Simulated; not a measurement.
Consider the redistribution: `C[O][Ti]([SH])([Cl])[Cl]` + `S[SiH](Cl)Cl` → `[SH][Ti]([SH])([Cl])[Cl]` + `CO[SiH](Cl)Cl`.

Isolated molecules relaxed with PBE0-D4/def2-TZVP; ΔE leaves out vibrations. CCSD(T)/CBS adds triple-zeta CCSD(T) − MP2 to the extrapolated MP2 energy (def2 sets, frozen cores). Functionals use def2-TZVPP. B3LYP here is the variant with VWN-RPA as its local correlation; programs differ in this. For Ti outer-core shells are correlated without core-valence functions, which leaves a few kJ/mol of doubt a bond. Scalar relativity is left out up to krypton. Each species was taken in one conformer, which may not be the lowest.

```json
{"level": "PBE-D4", "ΔE (kcal/mol)": "3.2", "difference from CCSD(T)/CBS": "2.3"}
{"level": "r2SCAN-D4", "ΔE (kcal/mol)": "1.7", "difference from CCSD(T)/CBS": "0.8"}
{"level": "PBE0-D4", "ΔE (kcal/mol)": "2.8", "difference from CCSD(T)/CBS": "1.9"}
{"level": "B3LYP-D4", "ΔE (kcal/mol)": "1.6", "difference from CCSD(T)/CBS": "0.7"}
{"level": "ωB97X-V", "ΔE (kcal/mol)": "3.5", "difference from CCSD(T)/CBS": "2.6"}
{"level": "ωB97M-V", "ΔE (kcal/mol)": "1.9", "difference from CCSD(T)/CBS": "1.0"}
{"level": "B2PLYP", "ΔE (kcal/mol)": "0.5", "difference from CCSD(T)/CBS": "-0.4"}
{"level": "PBE", "ΔE (kcal/mol)": "3.7", "difference from CCSD(T)/CBS": "2.8"}
{"level": "r2SCAN", "ΔE (kcal/mol)": "1.8", "difference from CCSD(T)/CBS": "0.9"}
{"level": "PBE0", "ΔE (kcal/mol)": "3.3", "difference from CCSD(T)/CBS": "2.4"}
{"level": "B3LYP", "ΔE (kcal/mol)": "2.4", "difference from CCSD(T)/CBS": "1.5"}
{"level": "HF/def2-TZVPP", "ΔE (kcal/mol)": "3.0", "difference from CCSD(T)/CBS": "2.1"}
{"level": "MP2/def2-TZVPP", "ΔE (kcal/mol)": "-0.7", "difference from CCSD(T)/CBS": "-1.6"}
{"level": "SCS-MP2/def2-TZVPP", "ΔE (kcal/mol)": "0.0", "difference from CCSD(T)/CBS": "-0.9"}
{"level": "CCSD/def2-TZVPP", "ΔE (kcal/mol)": "2.5", "difference from CCSD(T)/CBS": "1.6"}
{"level": "CCSD(T)/def2-TZVPP", "ΔE (kcal/mol)": "1.4", "difference from CCSD(T)/CBS": "0.5"}
{"level": "HF/def2-QZVPP", "ΔE (kcal/mol)": "2.5", "difference from CCSD(T)/CBS": "1.6"}
{"level": "MP2/def2-QZVPP", "ΔE (kcal/mol)": "-1.2", "difference from CCSD(T)/CBS": "-2.1"}
{"level": "SCS-MP2/def2-QZVPP", "ΔE (kcal/mol)": "-0.4", "difference from CCSD(T)/CBS": "-1.3"}
{"level": "HF/CBS(def2)", "ΔE (kcal/mol)": "2.4", "difference from CCSD(T)/CBS": "1.5"}
{"level": "MP2/CBS(def2)", "ΔE (kcal/mol)": "-1.2", "difference from CCSD(T)/CBS": "-2.1"}
{"level": "CCSD/CBS(def2)", "ΔE (kcal/mol)": "2.0", "difference from CCSD(T)/CBS": "1.1"}
{"level": "CCSD(T)/CBS", "ΔE (kcal/mol)": "0.9", "difference from CCSD(T)/CBS": "0"}
```

Largest T1 diagnostic among the species: 0.027, so the coupled-cluster value is less sure than usual.

In def2-TZVPP, CCSD(T) changes the Hartree–Fock value by −1.6 kcal/mol (the triples alone add −1.1 kcal/mol) and MP2 changes it by −3.7 kcal/mol. The D4 term adds −0.8 kcal/mol with B3LYP and −0.4 kcal/mol with PBE0; it sums over pairs of atoms, weighted by their polarisabilities, and B3LYP, whose exchange is more repulsive, gets the larger term.

CCSD(T)/CBS has its own doubt, a few kJ/mol and more with outer-core shells, so smaller differences from it don't rank the levels.

Wall-clock times of runs on species here (6 to 10 atoms): PBE-D4/def2-TZVPP single point (4 runs), 2 to 4 s each on 2 to 4 threads, plus one NVIDIA H100 GPU for one of the runs; r2SCAN-D4/def2-TZVPP single point (4 runs), 3.7 to 9 s each on 2 to 4 threads, plus one NVIDIA H100 GPU for one of the runs; wB97X-V/def2-TZVPP single point (4 runs), 6.5 to 15 s each on 2 to 4 threads, plus one NVIDIA H100 GPU for one of the runs; wB97M-V/def2-TZVPP single point (4 runs), 9.5 to 23 s each on 2 to 4 threads, plus one NVIDIA H100 GPU for one of the runs; PBE0-D4/def2-TZVP relaxation (4 runs), 17 s to 1.7 min each on 2 to 4 threads, plus one NVIDIA H100 GPU for one of the runs; PBE0-D4/def2-TZVP vibrational analysis (3 runs), 68 s to 2.8 min each on 2 to 4 threads. They ran on AMD EPYC 7R13 or Arm Neoverse V1 (where recorded). Some hosts and some GPUs were shared, and the program was a development build.
